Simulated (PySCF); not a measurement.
In(H)(OH)2(SH2) (H5InO2S), SMILES S.[OH][InH][OH] (of its parts, which are bonded in the computed structure), neutral, multiplicity 1.

Coordinates come from a B3LYP-D3(BJ)/def2-SVP optimisation. The structure was generated by enumeration; whether it is a known compound was not checked. The def2 effective core potentials stand for the cores of In; spin–orbit coupling is left out. The values are those of a single conformer.

Two levels are set side by side: TDA-PBE/def2-SVPD (PySCF) and TDA-M06-2X/def2-SVPD (PySCF). Vertical, same geometry. The lowest singlet is HOMO→LUMO 94 % with PBE and HOMO−1→LUMO 56 %, HOMO→LUMO+2 13 %, HOMO−1→LUMO+3 12 % with the other functional; states are paired by order. Differences are taken from unrounded values.

```csv
quantity,TDA-M06-2X,TDA-PBE,TDA-PBE minus TDA-M06-2X
lowest singlet excitation (eV),6.27,4.87,-1.40
lowest triplet excitation (TDA) (eV),5.81,4.57,-1.24
```

Functionals without exact exchange tend to place singlet excitations lower, as here. Differences between two approximate levels are no errors against the true value.

Rough cost on one machine, each run with all the roots and properties that it gave: TDA-M06-2X against TDA-PBE about 8 times.
